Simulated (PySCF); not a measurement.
B3LYP has the VWN-RPA correlation part, as in Gaussian. Delta-SCF ions had no search for a lower state. Excitations are Tamm–Dancoff values on a coarser integration grid. The basis has no diffuse functions, so Rydberg states are missing or too high.

**H4B2Si, SMILES `B=B[SiH3]` (charge 0, multiplicity 1)**

These are PySCF with B3LYP-D3(BJ)/def2-TZVP values and carry that method's errors.

```yaml
HOMO: -5.69 eV
dipole_moment: 0.105 e·Å
HOMO–LUMO gap: 1.38 eV
LUMO: -4.31 eV
S1 excitation (TDA): 3.55 eV
S1 oscillator strength: 0.004
T1 excitation (TDA): 2.80 eV
S1–T1 gap (TDA): 0.75 eV
vertical ionisation energy (Delta-SCF): 7.99 eV
total_energy: -341.4962 Ha
cost: about 70 core-seconds (a rough figure)
```

Bond lengths (Å): B1–B2 1.530, B1–H4 1.172, B2–Si3 1.955, Si3–H5 1.483, Si3–H6 1.483, Si3–H7 1.491. Angles (°): B2–B1–H4 180.0, B1–B2–Si3 176.0, B2–Si3–H5 114.3, B2–Si3–H6 114.3, B2–Si3–H7 102.9, H5–Si3–H6 108.1, H5–Si3–H7 108.4, H6–Si3–H7 108.4.
